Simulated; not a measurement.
Reactions of C$_{2}$H$_{5}$ClSi (`CC[Si]Cl`).

Isolated molecules relaxed with PBE0-D4/def2-TZVP; ΔE leaves out vibrations. CCSD(T)/CBS adds triple-zeta CCSD(T) − MP2 to the extrapolated MP2 energy (def2 sets, frozen cores). This one scheme is used for every species. DFT in def2-TZVPP. For Br, Mg outer-core shells are correlated without core-valence functions, which leaves a few kJ/mol of doubt a bond. Scalar relativity is left out up to krypton. One conformer a species, not always the lowest.

```json
{"reaction": "`CC[Si]Cl` + `COC(=O)O` → `CCOC(=O)OC` + `[SiH]Cl`", "CCSD(T)/CBS(def2) (kJ/mol)": "?"}
{"reaction": "`CC[Si]Cl` + `CC` → `CC[Si]CC` + HCl", "CCSD(T)/CBS(def2) (kJ/mol)": "154"}
{"reaction": "`CC[Si]Cl` + `[OH][Mg][Br]` → `O[Si]Cl` + `C[CH2][Mg][Br]`", "CCSD(T)/CBS(def2) (kJ/mol)": "?"}
{"reaction": "`CC[Si]Cl` + CH₃SH → `CS[Si]Cl` + `CC`", "CCSD(T)/CBS(def2) (kJ/mol)": "-121"}
{"reaction": "`CC[Si]Cl` + H₂ → `C[Si]Cl` + CH₄", "CCSD(T)/CBS(def2) (kJ/mol)": "-79"}
{"reaction": "`CC[Si]Cl` + H₂S → `S[Si]Cl` + `CC`", "CCSD(T)/CBS(def2) (kJ/mol)": "-121"}
{"reaction": "`CC[Si]Cl` + `[NH2][Mg][N]([SiH3])[SiH3]` → `[SiH3]N([SiH3])[Si]Cl` + `C[CH2][Mg][NH2]`", "CCSD(T)/CBS(def2) (kJ/mol)": "2"}
{"reaction": "`CC[Si]Cl` → `Cl[SiH]1CC1`", "CCSD(T)/CBS(def2) (kJ/mol)": "?"}
{"reaction": "`CC[Si]Cl` + NH₃ → `N[Si]Cl` + `CC`", "CCSD(T)/CBS(def2) (kJ/mol)": "-129"}
{"reaction": "`CC[Si]Cl` + CH₃OH → `CC[Si]OC` + HCl", "CCSD(T)/CBS(def2) (kJ/mol)": "1"}
```

(1) Fill in the missing values. (Estimate.)

Largest T1 diagnostic: 0.014, for `S[Si]Cl`.

Results:

(1) The program gave: `CC[Si]Cl` + `COC(=O)O` → `CCOC(=O)OC` + `[SiH]Cl`: +73.6 kJ/mol; `CC[Si]Cl` + `[OH][Mg][Br]` → `O[Si]Cl` + `C[CH2][Mg][Br]`: -14.6 kJ/mol; `CC[Si]Cl` → `Cl[SiH]1CC1`: -9.6 kJ/mol.

Wall times of runs on species here (2 to 15 atoms): PBE0-D4/def2-TZVPP single point (25 runs), 0.05 to 23 s each on 2 to 4 threads, plus one NVIDIA H100 GPU for one of the runs; PBE0-D4/def2-TZVP vibrational analysis (24 runs), 0.15 s to 4.4 min each on 2 to 4 threads, plus one NVIDIA H100 GPU for one of the runs. They ran on various AMD EPYC, Arm Neoverse and Intel Xeon processors (where recorded). Some hosts and some GPUs were shared, and the program was a development build.
